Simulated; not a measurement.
CH7N3Si can be A, `N[SiH]1NCN1`, or B, `N=C(N)[SiH2]N`.

Calculated with an electronic-structure code (gas phase, PBE0-D4/def2-TZVP geometries, no zero-point term in ΔE). CBS: MP2 limit from def2 TZ/QZ plus the TZ coupled-cluster correction, frozen cores. Functionals use def2-TZVPP. B3LYP here is the variant with VWN-RPA as its local correlation; programs differ in this. Each species was taken in one conformer, which may not be the lowest.

Task: Which is lower in electronic energy at CCSD(T)/CBS, and by how much? (An estimate is asked.)

Result: The calculation gave: A, by 24.3 kcal/mol.

Task: Give E(B) − E(A) in kcal/mol with PBE-D4, CCSD/def2-TZVPP, B2PLYP, B3LYP-D4, CCSD(T)/def2-TZVPP, ωB97M-V, PBE0-D4. (Estimate.)

Result: Computed: PBE-D4 18.7, CCSD/def2-TZVPP 24.6, B2PLYP 21.3, B3LYP-D4 19.3, CCSD(T)/def2-TZVPP 23.4, ωB97M-V 23.7, PBE0-D4 23.1. None reverses the order clearly.

Largest T1 diagnostic: 0.013.

From PBE to PBE0 (25 % exact exchange), in def2-TZVPP and without D4, E(B) − E(A) moves by +4.5 kcal/mol.

Wall times of runs on species here (12 atoms): PBE-D4/def2-TZVPP single point (2 runs), 2.7 to 3.1 s each; CCSD(T)/def2-TZVPP single point (2 runs), 3.1 to 3.6 min each. They ran on 4 threads of Arm Neoverse V1. The hosts were shared, and the program was a development build.
